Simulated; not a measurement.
The numbers below are computed, except where a source is named.
All-electron atom: Eu2+ in [Kr] 4d10 4f7 5s1.5 5p6 6s0.5 (fractional occupations, a model configuration).

Code: a radial shooting solver on a logarithmic mesh with Libxc functionals. Model: scalar-relativistic Kohn-Sham, revPBE, spin-polarised, spherical densities, finite nucleus; open shells are filled with parallel spins first (spin-orbit coupling, left out, can overturn this in heavy ions); Fermi nuclear charge, rms radius 5.1115 fm.

Energy parts (eV):
| part | energy |
|---|---|
| total | -295039.27 |
| kinetic | 316042.80 |
| electron-nucleus | -718149.03 |
| Hartree | 113659.24 |
| exchange-correlation | -6592.29 |

Orbitals (lengths in bohr, moments of r in powers of bohr; <r^-3> diverges for s and p1/2; r(90%) holds 90 % of the orbital's charge):
| orbital | occ. | eigenvalue (eV) | <r^-3> | r(90%) | <r> |
|---|---|---|---|---|---|
| 1s up | 1 | -48380.07 | - | 0.0403 | 0.02232 |
| 1s down | 1 | -48380.01 | - | 0.0403 | 0.02232 |
| 2s up | 1 | -7957.871 | - | 0.147 | 0.09511 |
| 2s down | 1 | -7957.804 | - | 0.147 | 0.09511 |
| 2p up | 3 | -7092.002 | 10780 | 0.137 | 0.08389 |
| 2p down | 3 | -7091.945 | 10780 | 0.137 | 0.08389 |
| 3s up | 1 | -1764.090 | - | 0.366 | 0.2496 |
| 3s down | 1 | -1761.729 | - | 0.366 | 0.2494 |
| 3p up | 3 | -1494.571 | 2243 | 0.371 | 0.2481 |
| 3p down | 3 | -1492.217 | 2249 | 0.371 | 0.2479 |
| 3d up | 5 | -1134.058 | 303.7 | 0.352 | 0.2261 |
| 3d down | 5 | -1132.250 | 304.5 | 0.352 | 0.2257 |
| 4s up | 1 | -365.1308 | - | 0.814 | 0.5664 |
| 4s down | 1 | -359.3917 | - | 0.813 | 0.5662 |
| 4p up | 3 | -276.5364 | 495.8 | 0.873 | 0.5999 |
| 4p down | 3 | -270.7932 | 495.4 | 0.872 | 0.5996 |
| 4d up | 5 | -153.1116 | 55.76 | 0.984 | 0.6548 |
| 4d down | 5 | -147.3230 | 55.68 | 0.985 | 0.6549 |
| 4f up | 7 | -20.7869 | 7.024 | 1.59 | 0.9206 |
| 4f down | 0 | -15.5231 | 6.634 | 1.76 | 0.9861 |
| 5s up | 1 | -62.3102 | - | 1.96 | 1.362 |
| 5s down | 0.5 | -58.4708 | - | 2.00 | 1.388 |
| 5p up | 3 | -40.7753 | 68.88 | 2.31 | 1.583 |
| 5p down | 3 | -37.8103 | 63.17 | 2.38 | 1.624 |
| 5d up | 0 | -15.7317 | 3.805 | 3.65 | 2.376 |
| 5d down | 0 | -14.2433 | 3.242 | 3.81 | 2.484 |
| 6s up | 0.5 | -15.2220 | - | 4.94 | 3.445 |
| 6s down | 0 | -14.2461 | - | 4.95 | 3.480 |
| 6p up | 0 | -11.0310 | 9.009 | 6.07 | 4.227 |

The highest occupied level is 6s up at -15.222 eV. The configuration is held as typed, so some empty levels lie below it. The electron density at the nucleus is 6.059e+05 e/bohr^3 (large components only). The density falls to 0.001 e/bohr^3 at r = 3.91 bohr. The spin density at the nucleus is 153.3 e/bohr^3 (1s 0.5, 2s -0.5, 3s -14.6, 4s 1.5, 5s 146.4, 6s 20.1). Summed over all electrons, <r^2> = 44.50 bohr^2, which gives a Langevin (diamagnetic) susceptibility term of -35.2 x 10^-6 cm^3/mol. Spin moment in Bohr magnetons: 8.

Cost: the run behind this took 0.25 s (wall time) on one thread (processor not recorded).
